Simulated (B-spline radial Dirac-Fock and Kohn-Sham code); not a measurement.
Energy-loss ionisation edge O1 (5s) of Fm

System: the Fm atom, 1s2 2s2 2p6 3s2 3p6 3d10 4s2 4p6 4d10 4f14 5s2 5p6 5d10 5f12 6s2 6p6 7s2. Model: the first Born approximation with generalised oscillator strengths from a Dirac-Hartree-Slater potential (longitudinal and transverse terms; continuum final states only, so no white lines or fine structure). Program: an atomic code on a B-spline grid. The edge is taken at 445.9 eV (orbital energy of the model).

Input file task.json (cfg lists n, l and occupation; rrms is the nuclear radius in fm):

```json
{"items": [{
  "Z": 100,
  "q": 0,
  "cfg": [[1, 0, 2], [2, 0, 2], [2, 1, 6], [3, 0, 2], [3, 1, 6], [3, 2, 10], [4, 0, 2], [4, 1, 6], [4, 2, 10], [4, 3, 14], [5, 0, 2], [5, 1, 6], [5, 2, 10], [5, 3, 12], [6, 0, 2], [6, 1, 6], [7, 0, 2]],
  "A": 257,
  "rrms": 5.8852,
  "do": "eels",
  "beams": [[60, 10], [60, 20], [80, 5], [80, 10], [80, 50], [100, 100], [120, 5], [120, 20], [200, 5], [200, 10], [200, 20], [300, 10], [300, 20], [300, 50]]
}]}
```

Launch: `python xray2_run.py task.json out`

Edge shape dσ/dE in barn per eV:

```
E − edge (eV)  200 kV, 10 mrad  300 kV, 20 mrad  300 kV, 50 mrad
            1             2.34             4.20             7.34
            3             2.27             4.04             6.93
            6             2.19             3.91             6.78
           10             2.09             3.82             6.85
           15             2.00             3.73             7.00
           20             1.93             3.64             7.04
           30             1.83             3.42             6.85
           40             1.73             3.19             6.54
           50             1.63             2.97             6.26
           65             1.50             2.69             5.93
           80             1.38             2.46             5.75
          100             1.25             2.20             5.61
          125             1.11             1.91             5.34
          150            0.990             1.65             4.82
          200            0.799             1.25             3.71
          250            0.657             1.00             2.87
          300            0.548            0.826             2.29
```

For the first setting the maximum lies 1 eV above the edge. The intensity 300 eV above the edge is 23 % of the maximum.

Values without a named source are computed, but for edge energies of neutral atoms, which are taken from tables.
